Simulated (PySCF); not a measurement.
Job file and geometry (Å, from GFN2-xTB) of an NMR shielding run on `InChI=1S/C5H11Ge2N/c1-5(4-8)2-3-6-7-5/h2-3,6-7H2,1H3/t5-/m0/s1`, GIAO PBE0/pcSseg-1 NMR shielding, non-relativistic, gas phase (PySCF); density fitting, a coarse starting grid and PySCF grid level 2 are the driver's defaults:

```
$ OMP_NUM_THREADS=1 python probes_run.py task.json out

{"job": {"kind": "nmr", "xc": "PBE0", "basis": "pcSseg-1"}, "charge": 0, "multiplicity": 1}
C      2.187777    -0.602362    -0.199184
C      0.756531    -0.097103    -0.374869
C      0.545354     0.291986    -1.736292
N      0.356212     0.640614    -2.811590
C     -0.269439    -1.174172     0.018514
C     -1.714977    -0.703738    -0.140957
Ge    -1.960587     0.977781     0.895563
Ge     0.348008     1.549225     0.742987
H      2.900978     0.166091    -0.494874
H      2.364886    -0.854062     0.846332
H      2.365925    -1.490748    -0.806472
H     -0.105538    -2.070597    -0.589283
H     -0.085786    -1.449411     1.064374
H     -1.921521    -0.509484    -1.196039
H     -2.396869    -1.491917     0.179782
H     -2.971443     1.905830     0.282649
H     -2.444729     0.696890     2.296971
H      1.205080     1.440231     1.987111
H      0.830334     2.784195     0.027814
```

Question: Write the output of this run.

Answer: 
```
coarse grid: 73048 points
cycle   1  E = -4404.4779220433  dE = -4.180e-01  |g| = 1.253e+00  |ddm| = 4.202e+00
cycle   2  E = -4404.3337906659  dE =  1.441e-01  |g| = 1.433e+00  |ddm| = 1.593e+00
cycle   3  E = -4404.5662568476  dE = -2.325e-01  |g| = 4.362e-01  |ddm| = 1.224e+00
cycle   4  E = -4404.6039945255  dE = -3.774e-02  |g| = 1.246e-01  |ddm| = 3.670e-01
cycle   5  E = -4404.6067822719  dE = -2.788e-03  |g| = 2.071e-02  |ddm| = 1.123e-01
cycle   6  E = -4404.6068987571  dE = -1.165e-04  |g| = 5.177e-03  |ddm| = 2.587e-02
cycle   7  E = -4404.6069042112  dE = -5.454e-06  |g| = 1.606e-03  |ddm| = 6.188e-03
final grid: 152200 points
cycle   8  E = -4404.6069083954  dE =  9.268e-08  |g| = 1.927e-03  |ddm| = 5.194e-03
cycle   9  E = -4404.6069078267  dE =  5.687e-07  |g| = 2.614e-03  |ddm| = 4.760e-03
cycle  10  E = -4404.6069092568  dE = -1.430e-06  |g| = 3.576e-04  |ddm| = 2.477e-03
cycle  11  E = -4404.6069092838  dE = -2.703e-08  |g| = 1.188e-04  |ddm| = 3.700e-04
cycle  12  E = -4404.6069092866  dE = -2.816e-09  |g| = 1.118e-05  |ddm| = 9.503e-05
cycle  13  E = -4404.6069092866  dE = -3.001e-11  |g| = 4.782e-06  |ddm| = 1.416e-05
converged SCF energy = -4404.6069092866

GIAO shielding tensors (ppm)
atom      isotropic    diamagn.    paramagn.     s11        s22        s33       span
  0 C      160.571     242.383     -81.812    144.312    151.504    185.898     41.586
  1 C      160.231     250.557     -90.326    150.834    156.601    173.259     22.424
  2 C       58.072     261.417    -203.345    -64.341    -58.804    297.361    361.702
  3 N      -34.332     341.603    -375.935   -200.387   -168.479    265.870    466.257
  4 C      145.320     246.448    -101.128    122.052    152.175    161.732     39.680
  5 C      171.156     249.816     -78.659    150.291    172.958    190.220     39.929
  6 Ge    1554.877    2754.717   -1199.840   1472.383   1512.567   1679.681    207.298
  7 Ge    1495.298    2755.913   -1260.615   1402.016   1427.041   1656.837    254.821
  8 H       29.672      28.726       0.946     24.509     27.666     36.842     12.333
  9 H       30.458      29.582       0.877     25.599     28.482     37.294     11.695
 10 H       29.911      28.599       1.312     24.981     27.256     37.497     12.516
 11 H       29.546      31.131      -1.584     23.741     28.455     36.443     12.702
 12 H       30.487      32.250      -1.764     26.170     28.957     36.333     10.162
 13 H       29.953      30.858      -0.906     25.043     27.545     37.269     12.226
 14 H       30.055      29.310       0.745     23.490     27.513     39.162     15.673
 15 H       27.598      28.646      -1.048     20.935     21.237     40.622     19.688
 16 H       27.807      28.752      -0.945     21.318     21.393     40.709     19.391
 17 H       27.754      29.952      -2.198     20.853     22.584     39.824     18.971
 18 H       27.366      29.703      -2.337     20.683     22.146     39.269     18.586
```

Relativistic effects, spin–orbit coupling among them, are left out; they matter for Ge and for the light atoms bonded to it.

Size and cost of the density-fitted run: 239 basis functions, 2 min wall time on 1 thread of an Arm Neoverse N1, shared host; peak memory 1.1 GiB.
